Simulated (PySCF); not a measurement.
## Size series: borane linked

All values: TDA B3LYP/6-31G*, gas phase, PySCF SCF with an in-house response code, fitting set def2-universal-JFIT up to Ne and JKFIT beyond, grid level 1 (kernel 0), vertical, one conformer each, geometries GFN2-xTB; core orbitals frozen in the response, virtual orbitals above 1.5 Eh left out. The lowest 6 singlets were sought, and the brightest is taken among them. The runs took 2 to 20 CPU minutes each on shared server CPUs.

Without diffuse functions Rydberg states are missing, so unbound LUMOs, wide gaps and states within about 2 eV of the ionisation energy come out too high, and electron affinities are rough.

```json
{"cages": "3", "formula": "C6H14B12", "HOMO-LUMO gap / eV": "7.12", "S1 / eV": "6.55", "f(S1)": "0.020", "T1 (TDA) / eV": "5.61", "brightest singlet sought / eV": "6.69"}
{"cages": "4", "formula": "C8H18B16", "HOMO-LUMO gap / eV": "6.94", "S1 / eV": "6.42", "f(S1)": "0.009", "T1 (TDA) / eV": "5.56", "brightest singlet sought / eV": "6.42"}
{"cages": "5", "formula": "C10H22B20", "HOMO-LUMO gap / eV": "6.82", "S1 / eV": "6.35", "f(S1)": "0.014", "T1 (TDA) / eV": "5.53", "brightest singlet sought / eV": "6.35"}
{"cages": "6", "formula": "C12H26B24", "HOMO-LUMO gap / eV": "6.75", "S1 / eV": "6.29", "f(S1)": "0.000", "T1 (TDA) / eV": "5.51", "brightest singlet sought / eV": "6.32"}
{"cages": "7", "formula": "C14H30B28", "HOMO-LUMO gap / eV": "6.69", "S1 / eV": "6.25", "f(S1)": "0.000", "T1 (TDA) / eV": "5.50", "brightest singlet sought / eV": "6.30"}
```

Hardware for the timed run behind this: 4 threads of Arm Neoverse V1. The host was shared with other jobs.
